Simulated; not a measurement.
Reaction (ligand exchange at a B–N bond): `BN=CC` + `N=C(O)[SiH3]` → `B/N=C(/O)[SiH3]` + `CC=N`

Calculated with an electronic-structure code (gas phase, PBE0-D4/def2-TZVP geometries, no zero-point term in ΔE). CCSD(T)/CBS adds triple-zeta CCSD(T) − MP2 to the extrapolated MP2 energy (def2 sets, frozen cores). DFT in def2-TZVPP. One conformer a species, not always the lowest.

`BN=CC`:

Cartesian coordinates in Å:
```
B -0.126 -2.071 0.265
N 0.220 -0.765 0.285
C 0.525 0.440 0.293
C -0.234 1.510 -0.421
H 0.322 -2.776 -0.595
H -0.870 -2.486 1.108
H 1.408 0.765 0.856
H 0.420 2.018 -1.136
H -1.093 1.096 -0.946
H -0.572 2.268 0.292
```

`N=C(O)[SiH3]`:

Cartesian coordinates in Å:
```
N -0.659 -1.575 -0.214
C -0.410 -0.348 -0.398
O -0.982 0.297 -1.432
Si 0.722 0.777 0.635
H -0.169 -1.944 0.594
H -1.534 -0.354 -1.895
H 1.265 -0.058 1.735
H 1.826 1.294 -0.211
H -0.060 1.911 1.186
```

`B/N=C(/O)[SiH3]`:

Cartesian coordinates in Å:
```
B -1.520 -0.724 1.470
N -0.420 -0.497 0.701
C 0.539 -0.226 -0.043
O 1.724 -0.881 0.019
Si 0.503 1.133 -1.372
H -1.641 -0.132 2.505
H -2.335 -1.522 1.103
H 1.663 -1.552 0.715
H 1.563 2.126 -1.072
H -0.837 1.758 -1.329
H 0.760 0.516 -2.697
```

`CC=N`:

Cartesian coordinates in Å:
```
C 0.751 -0.008 0.329
C -0.679 0.298 0.026
N -1.408 -0.211 -0.871
H 0.853 -0.356 1.362
H 1.150 -0.771 -0.342
H 1.359 0.897 0.241
H -1.144 1.057 0.664
H -0.883 -0.905 -1.409
```

```csv
level,ΔE (kJ/mol),difference from CCSD(T)/CBS
PBE-D4,15.5,4.3
CAM-B3LYP-D4,12.6,1.4
ωB97X-V,11.7,0.5
ωB97M-V,12.4,1.2
B2PLYP,11.7,0.5
revPBE,14.7,3.5
BLYP,14.3,3.1
PBE0,14.0,2.8
BHLYP,11.3,0.1
CAM-B3LYP,13.3,2.1
RPA@PBE/def2-TZVPP,7.9,-3.3
HF/def2-SVP,6.6,-4.6
CCSD(T)/def2-SVP,10.2,-1.0
HF/def2-TZVPP,7.8,-3.4
SCS-MP2/def2-QZVPP,9.5,-1.7
MP2/CBS(def2),10.6,-0.6
CCSD(T)/CBS,11.2,0
```

Problem. What do rigid-rotor, harmonic-oscillator terms from PBE0-D4/def2-TZVP frequencies (298.15 K, 1 bar) make of the CCSD(T)/CBS value? (Estimate.)

Solution. The calculation gave: ΔZPE = -0.9 kJ/mol, ΔH = +11.1 kJ/mol, ΔS = 5 J/(mol·K), ΔG = +9.6 kJ/mol.

Largest T1 diagnostic among the species: 0.015.

From BLYP to BHLYP (50 % exact exchange), in def2-TZVPP and without D4, ΔE moves by −3.0 kJ/mol. Leaving LDA and LC-ωPBE aside and taking each functional with its dispersion term where it has one, the values, not all of them listed here, spread over 5.2 kJ/mol, from BHLYP-D4 to PBE-D4. LDA lies +4.6 kJ/mol from PBE without D4.

CCSD(T)/CBS has its own doubt, a few kJ/mol and more with outer-core shells, so smaller differences from it don't rank the levels.

Wall times of runs on species here (8 to 11 atoms): PBE-D4/def2-TZVPP single point (4 runs), 1.1 to 2.1 s each; BHLYP-D4/def2-TZVPP single point (4 runs), 1.1 to 3.5 s each; CAM-B3LYP-D4/def2-TZVPP single point (4 runs), 1.3 to 3.2 s each; B97M-V/def2-TZVPP single point (4 runs), 2.7 to 8.5 s each; MP2/def2-QZVPP single point (4 runs), 6.5 to 26 s each; PBE0-D4/def2-TZVP vibrational analysis (4 runs), 29 s to 2.2 min each. They ran on 2 to 4 threads of Arm Neoverse V2 or Intel Xeon 6975P-C (where recorded). Some hosts were shared with other jobs. The program was a development build.
